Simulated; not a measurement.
Reactions of `[SiH3][SiH2][GeH2][SiH2][SiH3]`.

Program: an electronic-structure code. Geometries: PBE0-D4/def2-TZVP. ΔE: electronic, gas phase. CBS: MP2 limit from def2 TZ/QZ plus the TZ coupled-cluster correction, frozen cores. This one scheme is used for every species. For Ge outer-core shells are correlated without core-valence functions, which leaves a few kJ/mol of doubt a bond. Scalar relativity is left out up to krypton. One conformer a species, not always the lowest. Close contacts that the SMILES don't draw, and that count in the energies: S···B 2.17 Å in `BC=S`; S···B 2.18 Å in `[SiH3][SiH2]BC=S`.

Task: Order these by ΔE at CCSD(T)/CBS, lowest first. (Estimate.)
A. `[SiH3][SiH2][GeH2][SiH2][SiH3]` + `BC=S` → `[SiH3][SiH2]BC=S` + `[SiH3][SiH2][GeH3]`
B. `[SiH3][SiH2][GeH2][SiH2][SiH3]` + `OC(O)F` → `OC(O)[SiH2][SiH3]` + `[F][GeH2][SiH2][SiH3]`
C. `[SiH3][SiH2][GeH2][SiH2][SiH3]` + `CB(N)[SiH2][SiH3]` → `[SiH3][SiH2][SiH2][GeH2][SiH2][SiH3]` + `CB(N)[SiH3]`
D. `[SiH3][SiH2][GeH2][SiH2][SiH3]` + `BOC` → `COB[SiH2][SiH3]` + `[SiH3][SiH2][GeH3]`
E. `[SiH3][SiH2][GeH2][SiH2][SiH3]` + H₂O → `O[SiH2][SiH3]` + `[SiH3][SiH2][GeH3]`
F. `[SiH3][SiH2][GeH2][SiH2][SiH3]` + difluoromethane → `FC(F)[SiH2][SiH3]` + `[SiH3][SiH2][GeH3]`

Result: E (-9.5 kcal/mol), B (-2.6 kcal/mol), C (-0.7 kcal/mol), A (+7.2 kcal/mol), D (+11.5 kcal/mol), F (+15.8 kcal/mol).

Largest T1 diagnostic: 0.021, for `BC=S`.

Wall-clock times of runs on species here (3 to 20 atoms): PBE0-D4/def2-TZVP relaxation (16 runs), 0.8 to 71 s each on 2 to 4 threads, plus one NVIDIA H100 GPU for 2 of the runs; PBE0-D4/def2-TZVP vibrational analysis (8 runs), 0.8 s to 3.9 min each on 2 to 4 threads. They ran on various AMD EPYC, Arm Neoverse and Intel Xeon processors (where recorded). Some hosts and some GPUs were shared, so the times are rough. The program was a development build.
